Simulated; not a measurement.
`N[SiH](Cl)[AlH][OH]` + `B[CH2][GeH2][F]` → `B[CH2][AlH][OH]` + `N[SiH](Cl)[GeH2][F]`  (redistribution)

Computed with an electronic-structure code on PBE0-D4/def2-TZVP structures; ΔE is electronic, products minus reactants. CBS: MP2 limit from def2 TZ/QZ plus the TZ coupled-cluster correction, frozen cores. Functionals use def2-TZVPP. B3LYP here is the variant with VWN-RPA as its local correlation; programs differ in this. For Ge outer-core shells are correlated without core-valence functions, which leaves a few kJ/mol of doubt a bond. Scalar relativity is left out up to krypton. Each species was taken in one conformer, which may not be the lowest.

`N[SiH](Cl)[AlH][OH]`:

Z-matrix (Å, degrees):
```
Si
Cl 1 2.105
Al 1 2.444 2 104.1
N 1 1.707 2 114.4 3 119.0
H 1 1.485 2 103.0 3 -125.1
O 3 1.700 1 111.4 2 100.4
H 3 1.587 1 128.3 2 -77.1
H 4 1.008 1 121.7 2 67.5
H 4 1.008 1 119.6 2 -80.6
H 6 0.956 3 124.2 1 -176.0
```

`B[CH2][GeH2][F]`:

```xyz
10

B     0.572    0.840    1.253
C    -0.543    0.001    0.617
Ge    0.021   -0.517   -1.192
F    -1.314   -1.456   -1.807
H     0.608    2.027    1.095
H     1.463    0.316    1.858
H    -1.480    0.534    0.435
H    -0.731   -0.963    1.098
H     1.234   -1.456   -1.209
H     0.170    0.673   -2.149
```

`B[CH2][AlH][OH]`:

Z-matrix (Å, degrees):
```
C
Al 1 1.973
B 1 1.509 2 102.1
H 1 1.095 2 101.1 3 -121.2
H 1 1.094 2 102.4 3 122.1
O 2 1.693 1 116.1 3 -87.8
H 2 1.582 1 123.1 3 96.2
H 3 1.199 1 120.9 2 89.7
H 3 1.202 1 120.5 2 -84.8
H 6 0.956 2 123.8 1 -176.6
```

`N[SiH](Cl)[GeH2][F]`:

Cartesian coordinates in Å:
```
N 1.648 -0.536 -0.548
Si 0.307 -0.681 0.482
Cl -0.814 -2.418 0.248
Ge -1.279 1.037 0.020
F -0.511 2.585 0.298
H 1.547 -0.359 -1.534
H 2.521 -0.992 -0.336
H 0.804 -0.702 1.876
H -1.721 1.058 -1.455
H -2.504 1.008 0.949
```

| level | ΔE (kJ/mol) | difference from CCSD(T)/CBS |
| --- | --- | --- |
| PBE-D4 | -40.6 | -5.6 |
| r2SCAN-D4 | -43.9 | -8.9 |
| PBE0-D4 | -38.2 | -3.2 |
| B3LYP-D4 | -40.4 | -5.4 |
| ωB97X-V | -35.6 | -0.6 |
| ωB97M-V | -43.5 | -8.5 |
| B2PLYP | -38.0 | -3.0 |
| PBE | -40.1 | -5.1 |
| r2SCAN | -43.8 | -8.8 |
| PBE0 | -37.7 | -2.7 |
| B3LYP | -39.5 | -4.5 |
| HF/def2-TZVPP | -25.9 | 9.1 |
| MP2/def2-TZVPP | -36.4 | -1.4 |
| SCS-MP2/def2-TZVPP | -33.2 | 1.8 |
| CCSD/def2-TZVPP | -32.3 | 2.7 |
| CCSD(T)/def2-TZVPP | -33.6 | 1.4 |
| HF/def2-QZVPP | -26.9 | 8.1 |
| MP2/def2-QZVPP | -37.4 | -2.4 |
| SCS-MP2/def2-QZVPP | -33.9 | 1.1 |
| HF/CBS(def2) | -27.0 | 8.0 |
| MP2/CBS(def2) | -37.7 | -2.7 |
| CCSD/CBS(def2) | -33.6 | 1.4 |
| CCSD(T)/CBS | -35.0 | 0 |

Largest T1 diagnostic among the species: 0.013.

In def2-TZVPP, CCSD(T) changes the Hartree–Fock value by −7.7 kJ/mol (the triples alone add −1.4 kJ/mol) and MP2 changes it by −10.4 kJ/mol.

CCSD(T)/CBS has its own doubt, a few kJ/mol and more with outer-core shells, so smaller differences from it don't rank the levels.

Wall-clock times of runs on species here (10 atoms): PBE-D4/def2-TZVPP single point (4 runs), 2.1 to 3 s each; r2SCAN-D4/def2-TZVPP single point (4 runs), 2.9 to 4.7 s each; wB97X-V/def2-TZVPP single point (4 runs), 4.6 to 8.5 s each; wB97M-V/def2-TZVPP single point (4 runs), 6.5 to 12 s each; PBE0-D4/def2-TZVP relaxation (4 runs), 28 to 49 s each; PBE0-D4/def2-TZVP vibrational analysis (2 runs), 1.9 to 2.5 min each. They ran on 2 to 4 threads of various Arm Neoverse and Intel Xeon processors. The hosts were shared, so the times are rough. The program was a development build.
